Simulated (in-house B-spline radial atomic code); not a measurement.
Settings and results of a run for the aluminium ion Al¹⁰⁺. Level of theory: scalar-relativistic (X2C) SCAN, spin-polarised, spherical fractional occupations, Fermi nucleus of rms radius 3.061 fm; calculated with an all-electron radial atomic-structure program (B-spline basis).

Command:
```bash
python run_scf.py task.json out
```
Settings (nuclear radius in fm, mass in u):
```
Z                13
configuration    [He] 2s1
hamiltonian      x2c
method           scan,scan
spin_polarised   True
nucleus          fermi
rms_radius       3.061
atomic_mass      26.98154
speed_of_light   137.035999084
```

Output (hartree, bohr):
```
 radial grid: 62 intervals, B-splines of order 8, outer radius 3.7383 bohr

 iter        energy (Eh)    residual
    1        -177.610708    5.25e-02
    2        -177.611773    6.20e-04
    3        -177.611774    5.02e-04
    4        -177.611774    4.06e-04
    5        -177.611774    3.29e-04
    6        -177.611774    2.66e-04
    7        -177.611774    2.15e-04
    8        -177.611774    1.74e-04
    9        -177.611774    1.41e-04
   10        -177.611774    1.14e-04
   11        -177.611774    9.22e-05
   12        -177.611774    7.46e-05
   13        -177.611774    6.04e-05
   14        -177.611774    4.89e-05
   15        -177.611774    4.34e-05
   16        -177.611774    4.15e-05
   17        -177.611774    3.34e-05
   18        -177.611774    2.63e-05
   19        -177.611774    7.15e-06
   20        -177.611774    6.13e-06
   21        -177.611774    2.21e-06
   22        -177.611774    8.82e-07
   23        -177.611774    6.19e-07
   24        -177.611774    6.93e-07
   25        -177.611774    2.10e-07

 total energy                      -177.61177
 kinetic                             178.3369
 electron-nucleus                   -368.5323
 Hartree                              21.6766
 exchange-correlation                 -9.0929

 orbital      occ     eigenvalue          <r>       <r^2>       <1/r>       r_max
 1s up      1.000       -71.7428     0.118663   0.0189197     12.7771     0.07791
 1s down    1.000       -71.6403     0.118735   0.0189205     12.7635     0.07801
 2s up      1.000       -15.6509     0.509468    0.302817     2.90881      0.4393
```

Cost of the run: 0.35 s on 1 thread of Intel(R) Xeon(R) 6975P-C (shared host).
